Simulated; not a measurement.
The einsteinium ion Es+, configuration [Xe] 4f14 5d10 5f11 6p6 7s1 6f2 (not the ground configuration). Calculated with a radial shooting solver on a logarithmic mesh with Libxc functionals: scalar-relativistic Kohn-Sham, revPBE, spin-polarised, spherical densities, finite nucleus; open shells are filled with parallel spins first (spin-orbit coupling, left out, can overturn this in heavy ions); Fermi nuclear charge, rms radius 5.85 fm (estimated from 0.836 A^(1/3) + 0.57 fm).

Normalised radial functions P(r) = r R(r), r in bohr:

```
   r/bohr * 5d down, o 6p down, + 6f up (the largest magnitude, 1.35, reaches the edge; | marks zero, & curves that meet)
0.0007114                             &
0.0008415                             &
0.0009955                             &
 0.001178                             &
 0.001393                             &
 0.001648                             &
 0.001949                             &
 0.002306                             &
 0.002728                             &
 0.003227                             &
 0.003817                             &
 0.004515                             &o
 0.005341                             &o
 0.006319                             &o
 0.007415                             &o
 0.008771                             & o
  0.01038                             & o
  0.01227                             +*o
  0.01452                             +* o
  0.01718                             +* o
  0.02032                             + *o
  0.02403                             + * o
  0.02843                             +  *o
  0.03363                             +  o *
  0.03978                             +  o  *
  0.04706                             +o      *
  0.05567                             &        *
  0.06586                           o +         *
   0.0779                         o   +          *
  0.09216                        o    +         *
    0.109                        o    |+      *
    0.129                          o  |+ *
   0.1525                          *  o+
   0.1805                    *        |+  o
   0.2135               *             |+    o
   0.2525              *              |+     o
   0.2987                 *           |+  o
   0.3534                         *  o+
    0.418                       o     +     *
   0.4945                   o        +|                *
   0.5849                    o      + |                       *
   0.6919                        o  + |                          *
   0.8185                           + |  o                     *
   0.9682                           + |          o       *
    1.145                            +|            *   o
    1.355                             +      *           o
     1.59                             |+  *             o
    1.881                             | &            o
    2.225                             |* +      o
    2.632                             *    +o
    3.113                             *  o  +
    3.683                             *o     +
    4.357                             &       +
    5.154                             &        +
    6.097                             &        +
    7.212                             &      +
    8.531                             &    +
    10.09                             &   +
    11.94                             & +
    14.12                             &+
    16.71                             &
    19.76                             &
```

5d down: eigenvalue -155.89 eV, 2 radial nodes at r = 0.141, 0.379 bohr, <r> = 0.757 bohr, 90 % of the charge inside 1.10 bohr. 6p down: eigenvalue -45.881 eV, 4 radial nodes at r = 0.0539, 0.153, 0.348, 0.772 bohr, <r> = 1.55 bohr, 90 % of the charge inside 2.22 bohr. 6f up: eigenvalue -3.368 eV, 2 radial nodes at r = 0.373, 1.45 bohr, <r> = 6.05 bohr, 90 % of the charge inside 8.96 bohr.

Timing: the run behind this took 0.48 s (wall time) on one thread (processor not recorded).
